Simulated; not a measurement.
Relaxations of different proposals for one formula. Ge4. Multiplicity 1 throughout.

Method: PBE-D3(BJ)/def2-TZVP, restricted as run.

```csv
,start,first stationary point,final structure,point group,ΔE (kcal/mol)
A,butterfly,minimum,"network as at the start; planar, 5 bonds (2 Ge with 2 neighbours, 2 Ge with 3 neighbours)",D2h,0.0
B,planar ring,minimum,"planar, 5 bonds (2 Ge with 2 neighbours, 2 Ge with 3 neighbours)",D2h,0.0
C,centred triangle,minimum,"planar, 5 bonds (2 Ge with 2 neighbours, 2 Ge with 3 neighbours)",D2h,0.0
D,zigzag chain,minimum,"planar, 5 bonds (2 Ge with 2 neighbours, 2 Ge with 3 neighbours)",D2h,0.0
E,tetrahedron,minimum,"network as at the start; three-dimensional, 6 bonds (4 Ge with 3 neighbours) [Ge]12=[Ge]3[Ge]1=[Ge]23",Td,40.3
F,rhombus,minimum,"network as at the start; planar, 5 bonds (2 Ge with 2 neighbours, 2 Ge with 3 neighbours)",D2h,0.0
```

ΔE is the electronic energy of the final structure above the lowest one found. Bonds are judged by distance (1.2 times the sum of covalent radii, 1.32 for bridging hydrogen, 1.5 where pieces are held stiffly; atoms across a flat four-ring of two O, N, S or halogen bridges, and doubly bridged s-block atoms, are not joined). An optimiser finds the nearest stationary point, so a lower structure may exist.
The multiplicity was held at 1; other spin states were not compared, and one may lie lower.
